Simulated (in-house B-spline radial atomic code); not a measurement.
Successive ionisation energies of californium; each step leads to the configuration of the next row (after the last: [Ar] 3d10 4s2 4p5). NIST's values go from ground level to ground level; the uncertainty of those that are theory runs from under 0.1 % in few-electron ions to several per cent in heavy many-electron ones. Computed with a radial B-spline atomic code at the basis-set limit: non-relativistic Hartree-Fock, average of the configuration, point nuclei.

This level leaves out relativity, spin-orbit splitting included, which matters for heavy ions.

```json
{"ion": "Cf50+", "configuration": "[Kr] 4d10 4f2", "ionisation energy (eV)": "2717.9", "tabulated value (eV)": "2670", "tabulated kind": "tabulated theory", "computed minus tabulated (eV)": "48", "highest orbital": "4f", "largest mean radius (bohr)": "0.31383"}
{"ion": "Cf51+", "configuration": "[Kr] 4d10 4f1", "ionisation energy (eV)": "2802.7", "tabulated value (eV)": "2750", "tabulated kind": "tabulated theory", "computed minus tabulated (eV)": "53", "highest orbital": "4f", "largest mean radius (bohr)": "0.31247"}
{"ion": "Cf52+", "configuration": "[Kr] 4d10", "ionisation energy (eV)": "?", "tabulated value (eV)": "?", "tabulated kind": "tabulated theory", "computed minus tabulated (eV)": "?", "highest orbital": "?", "largest mean radius (bohr)": "?"}
{"ion": "Cf53+", "configuration": "[Kr] 4d9", "ionisation energy (eV)": "?", "tabulated value (eV)": "?", "tabulated kind": "tabulated theory", "computed minus tabulated (eV)": "?", "highest orbital": "?", "largest mean radius (bohr)": "?"}
{"ion": "Cf54+", "configuration": "[Kr] 4d8", "ionisation energy (eV)": "3355.9", "tabulated value (eV)": "3340", "tabulated kind": "tabulated theory", "computed minus tabulated (eV)": "16", "highest orbital": "4d", "largest mean radius (bohr)": "0.30889"}
{"ion": "Cf55+", "configuration": "[Kr] 4d7", "ionisation energy (eV)": "3434.5", "tabulated value (eV)": "3424", "tabulated kind": "tabulated theory", "computed minus tabulated (eV)": "10", "highest orbital": "4d", "largest mean radius (bohr)": "0.30779"}
{"ion": "Cf56+", "configuration": "[Kr] 4d6", "ionisation energy (eV)": "?", "tabulated value (eV)": "?", "tabulated kind": "tabulated theory", "computed minus tabulated (eV)": "?", "highest orbital": "?", "largest mean radius (bohr)": "?"}
{"ion": "Cf57+", "configuration": "[Kr] 4d5", "ionisation energy (eV)": "3593.5", "tabulated value (eV)": "3581", "tabulated kind": "tabulated theory", "computed minus tabulated (eV)": "12", "highest orbital": "4d", "largest mean radius (bohr)": "0.3056"}
{"ion": "Cf58+", "configuration": "[Kr] 4d4", "ionisation energy (eV)": "3673.8", "tabulated value (eV)": "3747", "tabulated kind": "tabulated theory", "computed minus tabulated (eV)": "-73", "highest orbital": "4d", "largest mean radius (bohr)": "0.30452"}
{"ion": "Cf59+", "configuration": "[Kr] 4d3", "ionisation energy (eV)": "3754.8", "tabulated value (eV)": "3828", "tabulated kind": "tabulated theory", "computed minus tabulated (eV)": "-73", "highest orbital": "4d", "largest mean radius (bohr)": "0.30344"}
{"ion": "Cf60+", "configuration": "[Kr] 4d2", "ionisation energy (eV)": "3836.3", "tabulated value (eV)": "3915", "tabulated kind": "tabulated theory", "computed minus tabulated (eV)": "-79", "highest orbital": "4d", "largest mean radius (bohr)": "0.30237"}
{"ion": "Cf61+", "configuration": "[Kr] 4d1", "ionisation energy (eV)": "3918.5", "tabulated value (eV)": "3998", "tabulated kind": "tabulated theory", "computed minus tabulated (eV)": "-80", "highest orbital": "4d", "largest mean radius (bohr)": "0.3013"}
{"ion": "Cf62+", "configuration": "[Ar] 3d10 4s2 4p6", "ionisation energy (eV)": "4228.2", "tabulated value (eV)": "4329", "tabulated kind": "tabulated theory", "computed minus tabulated (eV)": "-101", "highest orbital": "4p", "largest mean radius (bohr)": "0.30025"}
```

(1) Fill in the row of Cf52+.

(2) Fill in the row of Cf53+.

(3) Fill in the row of Cf56+.

Results:

(1) ionisation energy (eV): 3200.5; tabulated value (eV): 3186; computed minus tabulated (eV): 14; highest orbital: 4d; largest mean radius (bohr): 0.31112.

(2) ionisation energy (eV): 3277.9; tabulated value (eV): 3261; computed minus tabulated (eV): 17; highest orbital: 4d; largest mean radius (bohr): 0.31.

(3) ionisation energy (eV): 3513.7; tabulated value (eV): 3503; computed minus tabulated (eV): 11; highest orbital: 4d; largest mean radius (bohr): 0.30669.

Time and hardware: 14 timed runs behind this took 0.04 to 0.09 s of wall time each (median 0.06 s), on one thread (processor not recorded).
